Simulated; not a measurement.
Basis sets compared for trans-V(py)2Cl4 (C10H10Cl4N2V). Total charge 0; doublet. Geometry PBE-D4/def2-SVP. The program on 2 threads of AMD EPYC 7R13 on a shared host and a share (18 GiB) of an NVIDIA H100 80GB HBM3; times are rough, and most runs start from earlier orbitals.

```xyz
27

C     2.901   -0.960   -0.181
C     3.986   -1.797   -0.462
C     3.747   -3.050   -1.043
C     2.424   -3.419   -1.322
C     1.391   -2.529   -1.014
C    -2.232    1.280    1.662
C    -3.295    2.125    1.994
C    -3.750    3.050    1.044
C    -3.120    3.095   -0.208
C    -2.063    2.216   -0.466
Cl    1.172    1.729   -0.891
Cl   -1.156   -1.741    0.885
Cl    0.935    0.452    2.020
Cl   -0.927   -0.459   -2.023
N     1.628   -1.323   -0.453
N    -1.632    1.328    0.454
V     0.004   -0.003   -0.002
H     3.032    0.032    0.275
H     5.003   -1.457   -0.222
H     4.581   -3.730   -1.275
H     2.180   -4.390   -1.777
H     0.336   -2.768   -1.212
H    -1.834    0.536    2.367
H    -3.755    2.049    2.991
H    -4.585    3.728    1.276
H    -3.438    3.802   -0.988
H    -1.533    2.206   -1.429
```

Single mean-field runs in def2-TZVP are fitted with def2-universal-jkfit.

Binding counts from free atoms (C triplet, Cl doublet, N quartet, V quartet, H doublet) in the same basis, without a counterpoise term.

```tsv
level	functions	energy (Eh)	HOMO (eV)	LUMO (eV)	binding per atom (eV)	wall time
PBE-D4/def2-SVP	321	-3279.0396	-4.85	-4.62	–	15 s
PBE0-D4/def2-SVP	321	-3279.2085	-7.04	-4.07	4.77	17 s
```

Q: Estimate the rows for PBE-D4/def2-TZVP (with forces), PBE0-D4/def2-TZVP.

A: 
| level | functions | energy (Eh) | HOMO (eV) | LUMO (eV) | binding per atom (eV) | wall time |
| --- | --- | --- | --- | --- | --- | --- |
| PBE-D4/def2-TZVP (with forces) | 625 | -3280.3257 | -5.02 | -4.79 | – | 20 s |
| PBE0-D4/def2-TZVP | 625 | -3280.4819 | -7.25 | -4.10 | – | 16 s |
